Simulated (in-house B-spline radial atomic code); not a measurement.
The outermost shell (largest non-relativistic mean radius) with and without relativity; Dirac values are averaged over j. Computed with a radial B-spline atomic code at the basis-set limit: non-relativistic Hartree-Fock and Dirac-Hartree-Fock, averages of the configuration (point nuclei without relativity, finite nuclei with it).

For ions that NIST doesn't list, the configuration is carried over from the isoelectronic series.

| ion | configuration | outermost shell | radius non-relativistic (bohr) | radius Dirac (bohr) | radius change (%) | level non-relativistic (eV) | level Dirac (eV) | spin-orbit splitting (eV) |
| --- | --- | --- | --- | --- | --- | --- | --- | --- |
| Mg+ | [Ne] 3s1 | 3s | 2.8406 | 2.8361 | -0.15727 | -14.733 | -14.756 | - |
| P+ | [Ne] 3s2 3p2 | 3p | 2.1466 | 2.1463 | -0.013099 | -18.917 | -18.904 | 0.064047 |
| Rb+ | [Ar] 3d10 4s2 4p6 | ? | ? | ? | ? | ? | ? | ? |
| Sn+ | [Kr] 4d10 5s2 5p1 | 5p | 2.9727 | 2.9437 | -0.97456 | -13.810 | -13.832 | 0.5219 |
| Sm+ | [Xe] 4f6 6s1 | 6s | 4.35 | 4.1401 | -4.8234 | -9.788 | -10.292 | - |
| Re+ | [Xe] 4f14 5d5 6s1 | 6s | 3.3402 | 3.0057 | -10.015 | -13.056 | -14.88 | - |
| At+ | [Xe] 4f14 5d10 6s2 6p4 | ? | ? | ? | ? | ? | ? | ? |
| Ac+ | [Rn] 7s2 | 7s | 4.521 | 4.1095 | -9.1009 | -9.679 | -10.698 | - |
| Th+ | [Rn] 6d1 7s2 | 7s | 4.3245 | 3.8783 | -10.317 | -10.187 | -11.531 | - |
| Pa+ | [Rn] 5f2 7s2 | 7s | 4.3992 | 3.9416 | -10.401 | -9.950 | -11.175 | - |
| Pu+ | [Rn] 5f6 7s1 | 7s | 4.6254 | 4.0062 | -13.388 | -9.234 | -10.737 | - |
| Md+ | [Rn] 5f13 7s1 | 7s | 4.3671 | 3.6536 | -16.339 | -9.768 | -11.767 | - |
| No+ | [Rn] 5f14 7s1 | ? | ? | ? | ? | ? | ? | ? |
| Rg+ | [Rn] 5f14 6d9 7s1 | 7s | 3.3524 | 2.4506 | -26.901 | -13.058 | -20.358 | - |

Q: Fill in the row of Rb+.

A: outermost shell: 4p; radius non-relativistic (bohr): 1.7272; radius Dirac (bohr): 1.719; radius change (%): -0.47507; level non-relativistic (eV): -27.445; level Dirac (eV): -27.475; spin-orbit splitting (eV): 0.98312.

Q: Fill in the row of At+.

A: outermost shell: 6p; radius non-relativistic (bohr): 2.5585; radius Dirac (bohr): 2.4749; radius change (%): -3.2704; level non-relativistic (eV): -18.215; level Dirac (eV): -18.592; spin-orbit splitting (eV): 3.6792.

Q: Fill in the row of No+.

A: outermost shell: 7s; radius non-relativistic (bohr): 4.3361; radius Dirac (bohr): 3.6073; radius change (%): -16.807; level non-relativistic (eV): -9.836; level Dirac (eV): -11.919.

Run times: 28 timed runs behind this took 0.03 to 3.8 s of wall time each (median 0.48 s), on one thread (processor not recorded).
